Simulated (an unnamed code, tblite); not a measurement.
Cost and result up the ladder for B(NHMe2)H3 (C2H10BN) (14 atoms). Charge 0, multiplicity 1. Geometry: PBE0-D4/def2-SVP.

Cartesian coordinates in Å:
```
B 1.251 -0.433 -0.738
N -0.108 -0.330 0.156
C -1.268 0.053 -0.655
C 0.068 0.550 1.316
H -0.263 -1.279 0.500
H -1.381 -0.665 -1.477
H -1.074 1.043 -1.089
H -2.188 0.088 -0.051
H -0.842 0.585 1.936
H 0.917 0.191 1.910
H 0.305 1.558 0.952
H 1.002 -1.236 -1.630
H 2.124 -0.827 0.028
H 1.458 0.702 -1.158
```

The unnamed code on 4 threads of Arm Neoverse V1 on a shared host; xTB runs through tblite. Times are rough, summed over both states, and most runs start from the orbitals of an earlier one. PBE0-D4/def2-TZVP serves as the yardstick here, not as an exact answer. The other state is a doublet.

The xTB rows come from tblite. HOMO above LUMO, or a gap near zero within one spin, warns that the state may not be the lowest or that an electron is smeared out.

Raw xTB energies of ions are shifted by several eV.

```
                            level  functions  wall time  vertical IE (eV)  difference from PBE0-D4/def2-TZVP (eV)                                     remarks
                         GFN2-xTB         26          –             13.24                                    3.09                                           –
                         GFN1-xTB         36          –             14.49                                    4.33                                           –
                 PBE-D4/def2-TZVP        184      4.6 s              9.97                                   -0.19  gap within one spin near zero (+1 doublet)
                PBE0-D4/def2-TZVP        184      8.7 s             10.16                                    0.00                                           –
r2SCAN-D4/def2-TZVP (with forces)        184      9.2 s             10.03                                   -0.13                                           –
```
